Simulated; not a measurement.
Values are calculated unless marked as measured or tabulated.
Initial-state core-level shifts of the astatine ion At+ when its valence configuration changes from [Hg] 6p4. Code: a radial shooting solver on a logarithmic mesh with Libxc functionals. Model: scalar-relativistic Kohn-Sham, PBEsol, spin-unpolarised, spherical densities, finite nucleus; Fermi nuclear charge, rms radius 5.5391 fm. Shifts are changes of the shell-averaged eigenvalues in eV (positive: less bound); the change of the density at the nucleus, which sets a Mossbauer isomer shift, is in e/bohr^3, on a base of 3.802e+06.

| valence | 1s | 3d | 4p | 5p | density at nucleus |
|---|---|---|---|---|---|
| [Xe] 4f13 5d10 6s2 6p5 | -23.229 | -27.132 | -22.441 | -9.566 | +398.9 |
| [Xe] 4f14 5d10 6s1 6p5 | -1.793 | -1.776 | -1.778 | -1.716 | -475.0 |
| [Xe] 4f14 5d9 6s2 6p5 | -6.996 | -7.127 | -6.891 | -5.802 | +114.2 |
| [Xe] 4f13 5d10 6s1 6p6 | -24.969 | -28.860 | -24.169 | -11.221 | -123.1 |
| [Xe] 4f12.5 5d10 6s2 6p5.5 | -35.121 | -41.033 | -33.831 | -14.381 | +603.9 |
| [Xe] 4f14 5d10 6p6 | -3.532 | -3.501 | -3.506 | -3.378 | -972.1 |
| [Xe] 4f14 5d9.5 6s2 6p4.5 | -3.489 | -3.554 | -3.440 | -2.910 | +56.8 |
| [Xe] 4f13 5d9 6s2 6p6 | -30.436 | -34.477 | -29.495 | -15.401 | +518.2 |
| [Xe] 4f14 5d9 6s1 6p6 | -8.728 | -8.847 | -8.610 | -7.444 | -398.0 |

Timing: 10 timed runs behind this needed 0.19 to 0.2 s of wall time each (median 0.2 s), on one thread (processor not recorded).
